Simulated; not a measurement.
A geometry optimisation was started from the structure below. C2H8AlN (intended: SMILES C[N](C)[AlH2]), every atom displaced at random, sigma 0.10 A.

```xyz
12

C     -0.4201     1.0827    -0.0219
N     -0.1904    -0.0723     0.4634
C     -0.8716    -1.0405    -0.2075
Al     1.7412    -0.4188     0.5946
H     -1.5698     1.5502     0.3653
H     -0.2030     2.1744     0.8610
H     -0.0699     1.5351    -0.7962
H     -2.0072    -0.8738    -0.2973
H     -0.8453    -1.9191     0.1075
H     -0.4934    -1.1865    -1.3872
H      2.2460    -1.7486    -0.0722
H      2.6835     0.9171     0.3905
```
Charge 0, spin multiplicity 1.

Level of theory: PBE0/def2-TZVP, restricted as run.

After 10 energy evaluations the energy has fallen by 115.6 kcal/mol and the intended bonds are there. Against the start: Newly counted as bonds: C1–H5 (1.30 → 1.10 Å), C1–H6 (1.42 → 1.09 Å). The end point (C2v): minimum.

Final geometry:
```xyz
12

C     -0.4776     1.3149    -0.0126
N      0.0766    -0.0172     0.0247
C     -0.8656    -1.0160    -0.4199
Al     1.7280    -0.3846     0.5565
H     -1.3649     1.4015     0.6309
H      0.2559     2.0493     0.3283
H     -0.7872     1.5953    -1.0297
H     -1.7690    -1.0265     0.2067
H     -0.4203    -2.0129    -0.3816
H     -1.1913    -0.8323    -1.4539
H      2.1805    -1.9029     0.5367
H      2.6348     0.8314     1.0139
```

Bonds are judged by distance (1.2 times the sum of covalent radii, 1.32 for bridging hydrogen, 1.5 where pieces are held stiffly; atoms across a flat four-ring of two O, N, S or halogen bridges, and doubly bridged s-block atoms, are not joined).
